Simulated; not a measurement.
Kinetic energies: the exact non-interacting value of the Kohn-Sham orbitals and orbital-free approximations, in hartree. Species: Ac3+ [Rn]; P [Ne] 3s2 3p3; Re [Xe] 4f14 5d5 6s2; Se24+ [Ne]; Os75+ 1s1. Method: non-relativistic Kohn-Sham, PBE, spin-polarised, spherical densities, point nucleus; computed with a radial shooting solver on a logarithmic mesh with Libxc functionals. Every spin shell is full or empty, so the densities are truly spherical. Functionals are evaluated on that one density, not self-consistently.

| functional | Ac3+ | P | Re | Se24+ | Os75+ |
|---|---|---|---|---|---|
| exact | 23720.0 | 340.654 | 15784.2 | 2028.91 | 2887.50 |
| Thomas-Fermi | 22666 | 315.55 | 15035 | 1901.9 | 2650.2 |
| von Weizsacker | 8101.5 | 210.94 | 5714.9 | 1160.3 | 2887.5 |
| TF + vW/9 | 23566 | 338.99 | 15670 | 2030.8 | 2971.0 |
| APBEK | 23735 | 341.76 | 15787 | 2045.3 | 2951.4 |
| revAPBEK | 23765 | 343.03 | 15809 | 2051.9 | 2977.1 |
| Thakkar | 23532 | 340.67 | 15659 | 2037.2 | 2961.5 |
| PG1 | 26546 | 427.44 | 17788 | 2517.0 | 4490.1 |
| Ernzerhof | 23613 | 341.20 | 15704 | 2047.1 | 3085.9 |

Timing: 5 timed runs behind this took 0.08 to 0.44 s of wall time each (median 0.2 s), on one thread (processor not recorded).
